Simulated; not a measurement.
Reactions of Ge4H14Si2, SMILES `[GeH3][SiH2][GeH2][SiH2][GeH2][GeH3]`.

Calculated with an electronic-structure code (gas phase, PBE0-D4/def2-TZVP geometries, no zero-point term in ΔE). CBS: MP2 limit from def2 TZ/QZ plus the TZ coupled-cluster correction, frozen cores. This one scheme is used for every species. DFT in def2-TZVPP. B3LYP here is the variant with VWN-RPA as its local correlation; programs differ in this. For Ge outer-core shells are correlated without core-valence functions, which leaves a few kJ/mol of doubt a bond. Scalar relativity is left out up to krypton. One conformer a species, not always the lowest.

```
                                                                                                         reaction  ωB97X-V (kJ/mol)  B3LYP-D4 (kJ/mol)  r2SCAN-D4 (kJ/mol)  CCSD(T)/CBS(def2) (kJ/mol)
`[GeH3][SiH2][GeH2][SiH2][GeH2][GeH3]` + `[GeH3][GeH3]` → `[GeH3][SiH2][GeH2][GeH3]` + `[GeH3][SiH2][GeH2][GeH3]`                 4                  6                   3                           5
      `[GeH3][SiH2][GeH2][SiH2][GeH2][GeH3]` + `C[SiH2]O` → `C[SiH2][O][GeH3]` + `[GeH3][SiH2][GeH2][SiH2][GeH3]`                -2                  3                   4                           5
           `[GeH3][SiH2][GeH2][SiH2][GeH2][GeH3]` + `C=NC` → `C/N=[CH]\[GeH3]` + `[SiH3][GeH2][SiH2][GeH2][GeH3]`                50                 51                  51                          51
                  `[GeH3][SiH2][GeH2][SiH2][GeH2][GeH3]` + `BS` → `B[S][GeH3]` + `[SiH3][GeH2][SiH2][GeH2][GeH3]`               -14                -12                 -12                         -12
                  `[GeH3][SiH2][GeH2][SiH2][GeH2][GeH3]` + `SS` → `S[S][GeH3]` + `[SiH3][GeH2][SiH2][GeH2][GeH3]`               -20                -20                 -20                         -19
```

Largest T1 diagnostic: 0.015, for `BS`.

Wall times of runs on species here (4 to 20 atoms): PBE0-D4/def2-TZVPP single point (13 runs), 0.55 to 11 s each on 2 to 6 threads, plus one NVIDIA H100 GPU for 4 of the runs; PBE0-D4/def2-TZVP vibrational analysis (9 runs), 8 s to 5.2 min each on 2 to 4 threads, plus one NVIDIA H100 GPU for one of the runs. They ran on various AMD EPYC, Arm Neoverse and Intel Xeon processors (where recorded). Some hosts and some GPUs were shared, so the times are rough. The program was a development build.
